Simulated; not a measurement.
Ta(NMe)(OiPr)3 (C₁₀H₂₄NO₃Ta). Charge 0, multiplicity 1. Geometry r2SCAN-D4/def2-SVP, basis def2-TZVP.

```xyz
39

Ta    0.0721   -0.0876    0.2412
N     1.6982    0.3565   -0.3641
C     3.0207    0.6431   -0.7916
H     3.3040    1.6930   -0.5766
H     3.7691   -0.0050   -0.2939
H     3.1397    0.4973   -1.8841
O     0.2736   -1.5932    1.4311
C    -0.4752   -2.5599    2.1410
C    -0.6127   -3.8135    1.2879
C    -1.8253   -1.9882    2.5590
H     0.1030   -2.8107    3.0528
H    -1.1894   -3.5882    0.3749
H    -1.1315   -4.6140    1.8389
H     0.3799   -4.1810    0.9872
H    -1.6924   -1.0747    3.1597
H    -2.4273   -1.7330    1.6683
H    -2.3997   -2.7137    3.1567
O    -1.0432   -0.5248   -1.2560
C    -0.9816   -0.6417   -2.6706
C     0.0256   -1.7146   -3.0592
C    -0.6593    0.7138   -3.2827
H    -1.9909   -0.9569   -3.0002
H     1.0358   -1.4189   -2.7295
H     0.0430   -1.8649   -4.1503
H    -0.2276   -2.6735   -2.5811
H    -1.4038    1.4632   -2.9728
H     0.3342    1.0497   -2.9408
H    -0.6546    0.6615   -4.3830
O    -0.6894    1.4299    1.1333
C    -0.3728    2.7677    1.4887
C    -0.1375    3.5910    0.2301
C     0.8219    2.7858    2.4317
H    -1.2587    3.1660    2.0210
H     0.7276    3.1864   -0.3220
H     0.0632    4.6457    0.4767
H    -1.0189    3.5487   -0.4282
H     0.6248    2.1606    3.3163
H     1.7132    2.3883    1.9176
H     1.0421    3.8099    2.7724
```

| run | HOMO (eV) | LUMO (eV) |
| --- | --- | --- |
| A | -5.35 | -0.40 |
| B | -5.29 | -0.86 |
| C | -5.12 | -0.60 |
| D | -8.72 | 2.26 |
| E | -6.40 | 0.29 |

In the def2 sets Ta takes a core potential; there is no spin–orbit coupling. Single mean-field runs in def2-TZVP are fitted with def2-universal-jkfit.

Q: The runs used LDA (SPW92), PBE, PBE0, r2SCAN, ωB97X-V. Estimate which is which.

A: A r2SCAN (0 % exact exchange); B LDA (SPW92) (0 % exact exchange); C PBE (0 % exact exchange); D ωB97X-V (range-separated); E PBE0 (25 % exact exchange). Exact exchange lowers occupied and raises empty levels; among semilocal functionals meta-GGAs tend to open the gap a little, and such runs are hard to tell apart. The gap grows from 4.43 eV (LDA (SPW92)) to 10.98 eV (ωB97X-V).

Timing: 5 timed runs behind this (inputs of 39 atoms) took 2.6 to 5.5 s of wall time each (median 3.7 s), on one NVIDIA H100 GPU, with 2 threads of AMD EPYC 7R13. For example: r2SCAN-D4/def2-TZVP single point, 3.7 s; wB97X-V/def2-TZVP single point, 5.5 s. Launch command: `dft run in.yaml --threads 2 --pin off --events-out ev --progress --plain --max-ram 20480MiB --backend cuda --devices 0, --max-vram 18GiB`. Each time covers all that its run computed. The hosts and some GPUs were shared, and the program was a development build.
